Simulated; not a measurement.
Calculated with an electronic-structure code (gas phase, PBE0-D4/def2-TZVP geometries, no zero-point term in ΔE). CCSD(T)/CBS adds triple-zeta CCSD(T) − MP2 to the extrapolated MP2 energy (def2 sets, frozen cores). This one scheme is used for every species. DFT in def2-TZVPP. B3LYP here is the variant with VWN-RPA as its local correlation; programs differ in this. Each species was taken in one conformer, which may not be the lowest.

`C=C[Si](O)(O)C=C` + `O=CO` → `C=COC=O` + `C=C[SiH](O)O`  (substitution at a C–Si bond)

```json
{"level": "PBE-D4", "ΔE (kJ/mol)": "78.7", "difference from CCSD(T)/CBS": "-6.8"}
{"level": "r2SCAN-D4", "ΔE (kJ/mol)": "79.7", "difference from CCSD(T)/CBS": "-5.8"}
{"level": "PBE0-D4", "ΔE (kJ/mol)": "82.4", "difference from CCSD(T)/CBS": "-3.1"}
{"level": "B3LYP-D4", "ΔE (kJ/mol)": "79.0", "difference from CCSD(T)/CBS": "-6.5"}
{"level": "ωB97X-V", "ΔE (kJ/mol)": "79.0", "difference from CCSD(T)/CBS": "-6.5"}
{"level": "ωB97M-V", "ΔE (kJ/mol)": "83.8", "difference from CCSD(T)/CBS": "-1.7"}
{"level": "B2PLYP", "ΔE (kJ/mol)": "78.3", "difference from CCSD(T)/CBS": "-7.2"}
{"level": "PBE", "ΔE (kJ/mol)": "74.5", "difference from CCSD(T)/CBS": "-11.0"}
{"level": "r2SCAN", "ΔE (kJ/mol)": "78.1", "difference from CCSD(T)/CBS": "-7.4"}
{"level": "PBE0", "ΔE (kJ/mol)": "78.4", "difference from CCSD(T)/CBS": "-7.1"}
{"level": "B3LYP", "ΔE (kJ/mol)": "72.6", "difference from CCSD(T)/CBS": "-12.9"}
{"level": "HF/def2-TZVPP", "ΔE (kJ/mol)": "76.4", "difference from CCSD(T)/CBS": "-9.1"}
{"level": "MP2/def2-TZVPP", "ΔE (kJ/mol)": "88.7", "difference from CCSD(T)/CBS": "3.2"}
{"level": "SCS-MP2/def2-TZVPP", "ΔE (kJ/mol)": "84.1", "difference from CCSD(T)/CBS": "-1.4"}
{"level": "CCSD/def2-TZVPP", "ΔE (kJ/mol)": "84.5", "difference from CCSD(T)/CBS": "-1.0"}
{"level": "CCSD(T)/def2-TZVPP", "ΔE (kJ/mol)": "84.5", "difference from CCSD(T)/CBS": "-1.0"}
{"level": "HF/def2-QZVPP", "ΔE (kJ/mol)": "75.7", "difference from CCSD(T)/CBS": "-9.8"}
{"level": "MP2/def2-QZVPP", "ΔE (kJ/mol)": "89.1", "difference from CCSD(T)/CBS": "3.6"}
{"level": "SCS-MP2/def2-QZVPP", "ΔE (kJ/mol)": "84.8", "difference from CCSD(T)/CBS": "-0.7"}
{"level": "HF/CBS(def2)", "ΔE (kJ/mol)": "75.6", "difference from CCSD(T)/CBS": "-9.9"}
{"level": "MP2/CBS(def2)", "ΔE (kJ/mol)": "89.7", "difference from CCSD(T)/CBS": "4.2"}
{"level": "CCSD/CBS(def2)", "ΔE (kJ/mol)": "85.5", "difference from CCSD(T)/CBS": "0.0"}
{"level": "CCSD(T)/CBS", "ΔE (kJ/mol)": "85.5", "difference from CCSD(T)/CBS": "0"}
```

Largest T1 diagnostic among the species: 0.016.

From PBE to PBE0 (25 % exact exchange), in def2-TZVPP and without D4, ΔE moves by +3.9 kJ/mol. In def2-TZVPP, CCSD(T) changes the Hartree–Fock value by +8.1 kJ/mol (the triples alone add −0.1 kJ/mol) and MP2 changes it by +12.4 kJ/mol.

CCSD(T)/CBS has its own doubt, a few kJ/mol and more with outer-core shells, so smaller differences from it don't rank the levels.

Wall times of runs on species here (5 to 15 atoms): PBE0-D4/def2-TZVPP single point (4 runs), 1.6 to 3 s each on 2 to 4 threads, plus one NVIDIA H100 GPU for one of the runs; B3LYP-D4/def2-TZVPP single point (4 runs), 2 to 4.7 s each on 2 to 4 threads, plus one NVIDIA H100 GPU for one of the runs; wB97X-V/def2-TZVPP single point (4 runs), 3.2 to 8.5 s each on 2 to 4 threads, plus one NVIDIA H100 GPU for one of the runs; MP2/def2-QZVPP single point (3 runs), 4.2 to 25 s each on 2 to 4 threads, plus one NVIDIA H100 GPU for one of the runs; CCSD(T)/def2-TZVPP single point (4 runs), 8 s to 2.3 min each on 2 to 4 threads, plus one NVIDIA H100 GPU for one of the runs; CCSD(T)/def2-QZVPP single point, 8 min on 2 threads. They ran on various AMD EPYC and Arm Neoverse processors. The hosts and some GPUs were shared, and the program was a development build.
